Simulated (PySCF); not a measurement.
## Zero-point energy and free energy from harmonic frequencies

System: methylamide anion, CH3NH⁻ (CH4N, charge -1), singlet, at a fixed geometry from an earlier optimisation, not reoptimised for this run. Unless that geometry is also a minimum at the level below, the frequencies and thermal terms are only approximate. Level: HF/cc-pVDZ, frequencies in PySCF. Sums are taken with unrounded values, so a last digit can differ.

Electronic energy -94.524829 Eh; harmonic frequencies (cm⁻¹, unscaled): 437, 1090, 1113, 1194, 1470, 1536, 1552, 1590, 2547, 2683, 2968, 3377. At 298.15 K and 1 atm the ideal-gas enthalpy is -94.471582 Eh and the entropy 56.14 cal/(mol K).

Question: Work out the zero-point energy, the thermal part of the enthalpy and the Gibbs energy.

Answer: The frequencies add up to 21558 cm⁻¹; half of that over 219474.6 cm⁻¹/Eh is 0.04911 Eh = 30.82 kcal/mol (the program: 30.82). H - E - ZPE = 2.60 kcal/mol comes from translation, rotation, pV and thermally filled vibrations (RT = 0.592 kcal/mol). TS = 298.15 × 56.14/1000 = 16.74 kcal/mol = 0.02668 Eh, so G = H - TS = -94.49826 Eh.
